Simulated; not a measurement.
An input meant for (4-phenylthiophenyl)diphenylsulfonium hexafluorophosphate, `F[P-](F)(F)(F)(F)F.c1ccc(Sc2ccc([S+](c3ccccc3)c3ccccc3)cc2)cc1` (charge 0, singlet).

```yaml
crystal:
  periodic: [false, false, false]
  atoms:
    - {symbol: F, position_ang: [2.151445, 5.176807, -1.292077]}
    - {symbol: P, position_ang: [3.031291, 3.807961, -1.221883]}
    - {symbol: F, position_ang: [3.862142, 4.191914, -2.568260]}
    - {symbol: F, position_ang: [1.874014, 3.030275, -2.165873]}
    - {symbol: F, position_ang: [4.147705, 4.494994, -0.256114]}
    - {symbol: F, position_ang: [3.865666, 2.347748, -1.134317]}
    - {symbol: F, position_ang: [2.162049, 3.332000, 0.141381]}
    - {symbol: C, position_ang: [-6.020220, -2.389272, 2.647504]}
    - {symbol: C, position_ang: [-5.685951, -1.283701, 3.445489]}
    - {symbol: C, position_ang: [-5.196103, -0.109099, 2.852766]}
    - {symbol: C, position_ang: [-5.046031, -0.044650, 1.454821]}
    - {symbol: S, position_ang: [-4.481794, 1.473686, 0.693343]}
    - {symbol: C, position_ang: [-2.770395, 1.141324, 0.369822]}
    - {symbol: C, position_ang: [-2.090580, -0.006947, 0.833686]}
    - {symbol: C, position_ang: [-0.734098, -0.183836, 0.542202]}
    - {symbol: C, position_ang: [-0.062324, 0.786910, -0.218145]}
    - {symbol: S, position_ang: [1.665396, 0.718024, -0.649822]}
    - {symbol: C, position_ang: [1.782601, -0.385305, -2.058449]}
    - {symbol: C, position_ang: [2.856082, -0.085136, -2.916126]}
    - {symbol: C, position_ang: [3.029807, -0.875208, -4.061549]}
    - {symbol: C, position_ang: [2.137332, -1.922201, -4.343500]}
    - {symbol: C, position_ang: [1.055576, -2.185606, -3.486319]}
    - {symbol: C, position_ang: [0.865283, -1.411415, -2.332297]}
    - {symbol: C, position_ang: [2.459286, -0.160670, 0.695993]}
    - {symbol: C, position_ang: [3.073990, 0.687265, 1.634721]}
    - {symbol: C, position_ang: [3.740782, 0.100832, 2.719947]}
    - {symbol: C, position_ang: [3.801911, -1.296646, 2.844593]}
    - {symbol: C, position_ang: [3.202570, -2.124051, 1.880061]}
    - {symbol: C, position_ang: [2.526066, -1.559543, 0.788712]}
    - {symbol: C, position_ang: [-0.713321, 1.955206, -0.662179]}
    - {symbol: C, position_ang: [-2.068720, 2.120317, -0.372349]}
    - {symbol: C, position_ang: [-5.391298, -1.149112, 0.651053]}
    - {symbol: C, position_ang: [-5.871086, -2.321756, 1.251989]}
    - {symbol: H, position_ang: [-6.404827, -3.308531, 3.115006]}
    - {symbol: H, position_ang: [-5.806072, -1.333477, 4.538630]}
    - {symbol: H, position_ang: [-4.926634, 0.763020, 3.467131]}
    - {symbol: H, position_ang: [-2.622298, -0.759178, 1.432905]}
    - {symbol: H, position_ang: [-0.200353, -1.064245, 0.929784]}
    - {symbol: H, position_ang: [3.517314, 0.764546, -2.682233]}
    - {symbol: H, position_ang: [3.861852, -0.655997, -4.747173]}
    - {symbol: H, position_ang: [2.276266, -2.531456, -5.249400]}
    - {symbol: H, position_ang: [0.347501, -2.994632, -3.720983]}
    - {symbol: H, position_ang: [0.006034, -1.589553, -1.669345]}
    - {symbol: H, position_ang: [3.033999, 1.778472, 1.489293]}
    - {symbol: H, position_ang: [4.231023, 0.745972, 3.464167]}
    - {symbol: H, position_ang: [4.336189, -1.748111, 3.694210]}
    - {symbol: H, position_ang: [3.268859, -3.218658, 1.971026]}
    - {symbol: H, position_ang: [2.078502, -2.197509, 0.012636]}
    - {symbol: H, position_ang: [-0.144748, 2.716707, -1.219039]}
    - {symbol: H, position_ang: [-2.589871, 3.026058, -0.718163]}
    - {symbol: H, position_ang: [-5.281593, -1.079213, -0.441637]}
    - {symbol: H, position_ang: [-6.140215, -3.185314, 0.624352]}
basis:
  gaussian: {orbitals: STO-3G}
total_charge: 3
magnetization: {spin_polarized: true, initial_magnetization: 1}
hamiltonian: {xc: {name: B2PLYP}}
scf: {omitted_lower_state_checks: [starts]}
output: {forces: true}
```

```sh
$ dft run in.yaml --threads 2 --pin off --events-out ev --progress --plain --max-ram 32768MiB --backend cuda --devices 0, --max-vram 18GiB
```

Output, abridged:

```
Functional definition: B2PLYP
2747 factors; integrals over basis functions are off by at most 5.7e-5 eV
mean field evaluation 1: about -71422.6694 eV, gradient 4.4e1 eV
mean field evaluation 2: about -71422.9738 eV, gradient 4.4e1 eV
mean field evaluation 4: about -71423.7253 eV, gradient 3.9e1 eV
mean field evaluation 8: about -71439.6207 eV, gradient 2.9e1 eV
mean field evaluation 16: about -71448.8578 eV, gradient 4.7e-1 eV
mean field evaluation 32: about -71448.8796 eV, gradient 2.9e-6 eV
mean field -71448.87959041 eV, -2625.6978951577 hartree, gradient 2.9e-6 eV, S^2 1.945346; 0 other end points of the search recorded, 0 dependent functions left out
45 core orbitals not correlated: weight in the atoms' cores, before any rotation towards them, 1.000 or more for the frozen orbitals, at most 0.000 for the correlated occupied ones
reference -71448.87995257 eV, -2625.6979084667 hartree; 86, 85 occupied and 65, 66 virtual orbitals, 2747 factors
second order -58.01113273 eV of doubles, -0.00000000 eV of singles
Total energy: -71464.54295841 eV, -2626.2735133144 hartree
Atom 0 force    -2.027004     4.686640    -1.146020 eV/Å
Atom 1 force    -1.789113    -5.252424     3.175110 eV/Å
Atom 2 force     0.771675     1.825640    -2.338112 eV/Å
Atom 3 force     0.575150     0.524455     0.112912 eV/Å
Atom 4 force     1.081013     0.431586     0.359647 eV/Å
Atom 5 force     1.206768    -2.191113     0.060554 eV/Å
Atom 6 force     0.050346     0.382387    -0.350442 eV/Å
Atom 7 force    -0.260555    -0.578028     0.130373 eV/Å
Atom 8 force     0.118030     0.339662     0.534622 eV/Å
Atom 9 force    -0.162349     0.821366     0.601495 eV/Å
Atom 10 force    -0.042761    -0.470087     0.278181 eV/Å
Atom 11 force    -0.513656     0.717733     0.343614 eV/Å
Atom 12 force     0.337218    -0.287710    -0.413574 eV/Å
Atom 13 force    -0.148494    -0.285773     0.159396 eV/Å
Atom 14 force     0.353800    -0.427746     0.253390 eV/Å
Atom 15 force    -1.405487     0.660848     0.173643 eV/Å
Atom 16 force     0.981534     0.285616    -0.268773 eV/Å
Atom 17 force     0.058381    -0.026909    -0.359703 eV/Å
Atom 18 force     0.731313     0.050829    -0.602789 eV/Å
Atom 19 force     1.043403     0.930594     0.165376 eV/Å
Atom 20 force     0.195126    -0.508470    -0.803050 eV/Å
Atom 21 force    -0.998148    -0.231545     0.780452 eV/Å
Atom 22 force    -0.945123    -0.504228    -0.124573 eV/Å
Atom 23 force     0.130312    -1.444815     0.221769 eV/Å
Atom 24 force     1.699199     0.490147     2.823141 eV/Å
Atom 25 force    -0.705708     1.923197    -0.921623 eV/Å
Atom 26 force     0.861353     0.920135     1.315027 eV/Å
Atom 27 force    -1.663096    -0.837122    -2.747271 eV/Å
Atom 28 force     0.493427    -1.231426     0.295497 eV/Å
Atom 29 force    -0.030113     0.045041    -0.057854 eV/Å
Atom 30 force    -0.099264     0.680985    -0.310965 eV/Å
Atom 31 force     0.367951    -0.253773    -0.968226 eV/Å
Atom 32 force    -0.133539    -0.243543    -0.479229 eV/Å
Atom 33 force    -0.016449    -0.010618     0.007229 eV/Å
Atom 34 force     0.067172     0.028492    -0.014632 eV/Å
Atom 35 force    -0.089300    -0.086765     0.134331 eV/Å
Atom 36 force    -0.021704    -0.119857     0.066991 eV/Å
Atom 37 force    -0.027593    -0.067841     0.022789 eV/Å
Atom 38 force     0.029235    -0.153898    -0.176797 eV/Å
Atom 39 force     0.021636    -0.024912    -0.051228 eV/Å
Atom 40 force     0.012278    -0.042628    -0.131214 eV/Å
Atom 41 force     0.025717    -0.077037     0.037645 eV/Å
Atom 42 force     0.050108    -0.099613    -0.058365 eV/Å
Atom 43 force     0.038664    -0.131599     0.164908 eV/Å
Atom 44 force    -0.042401    -0.111958    -0.079159 eV/Å
Atom 45 force     0.095956    -0.059968     0.097110 eV/Å
Atom 46 force    -0.094623    -0.007173     0.037247 eV/Å
Atom 47 force     0.056481     0.022720     0.188358 eV/Å
Atom 48 force    -0.099297     0.008884    -0.088301 eV/Å
Atom 49 force    -0.031159     0.075357    -0.050631 eV/Å
Atom 50 force    -0.095450    -0.154616     0.007465 eV/Å
Atom 51 force    -0.010860     0.070884    -0.005743 eV/Å
Dipole moment:    -0.895420    -0.103091    -0.394374 e Å
Checks for a lower state left out: starts
```

Question: Something in this input is off. What?

Answer: The charge is far from what the species holds (3 typed, 0 meant). Self-consistency was reached. The result belongs to that input, not to the species as meant. The charge 3 doublet is spin-contaminated (final ⟨S²⟩ up to 1.95, 0.75 for a pure state).

Time and hardware: the calculation behind this (52 atoms in its input) took 42 s (wall time) on one NVIDIA H100 GPU, with 2 threads of AMD EPYC 7R13. The host and GPU were shared with other jobs. The program was a development build.
